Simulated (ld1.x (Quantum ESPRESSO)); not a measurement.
**Building the RRKJ potential for hydrogen (BLYP, scalar-relativistic).**

```
Element                 : hydrogen (H)
Generator               : ld1.x (Quantum ESPRESSO) 7.5
Type                    : norm-conserving RRKJ (Kleinman–Bylander form)
Functional              : BLYP
Relativity              : scalar-relativistic
Frozen core             : none
Valence charge          : 1
Reference configuration : 1s1
Partial waves           : 2p channel at -0.2 Ry: rc 1.05 bohr; 1s (bound): rc 1.10 bohr
Local potential         : the s channel
Core correction         : none
```

(1) Estimate the cutoffs (Ry, on a coarse ladder) from which the occupation-weighted sum of valence levels, in a spherical-Bessel basis at the reference potential, stays within 10 and 1 mRy of its value at 400 Ry.

(2) Does the potential have ghost states?

Results:

(1) 25 Ry and 40 Ry.

(2) No extra level below or beside the all-electron valence levels (p, s, d, f tested).

The run behind this took 0.32 s of wall time on one thread (processor not recorded).
